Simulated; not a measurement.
Species: GeO, charge 0, triplet. This triplet is an excited state, 3.5 eV above the singlet at CCSD(T)/cc-pV5Z. GeO (SMILES [O]=[Ge], triplet).
B3LYP-D3(BJ)/def2-TZVP minimum from the program:
```xyz
2

Ge     0.0000     0.0000    -0.3735
O      0.0000     0.0000     1.4939
```
Charge 0, spin multiplicity 3.

Total energies in cc-pVQZ, 10 correlated electrons, 15 frozen orbitals. UHF or UKS for unpaired electrons; spin-orbit terms are left out. Correlated methods leave the cores frozen (noble-gas shells, and filled d and f shells in the p block). No relativity. The UHF reference of GeO ([O]=[Ge], triplet) is spin-contaminated (<S^2> up to 0.04 over the pure value in the sets run). The spin of GeO ([O]=[Ge], triplet) was assumed, and the state is the lowest solution found for it. Its determinant has both unpaired electrons in π and π* orbitals of the same plane, which breaks the axial symmetry and mixes Σ+ and Δ states. A pure state needs two such determinants with equal weight, so this is a multireference case: the largest double amplitude grows from 0.06 in CCSD to 0.26 in the CCSDT(Q) run, and CCSDT(Q) is here a level for comparison, not a near-exact energy.

| method | program | energy (Eh) | minus CCSDT(Q) (mEh) |
|---|---|---|---|
| HF | unnamed code | -2150.24082 | 313.30 |
| MP2 | unnamed code | -2150.51670 | 37.42 |
| CCSD | unnamed code | -2150.53673 | 17.39 |
| CCSD(T) | unnamed code | -2150.54878 | 5.35 |
| CCSDT(Q) | unnamed code | -2150.55412 | 0.00 |

Rough core times of the program's runs on a shared machine: CCSD(T) 2 min, CCSDT(Q) 40 min.
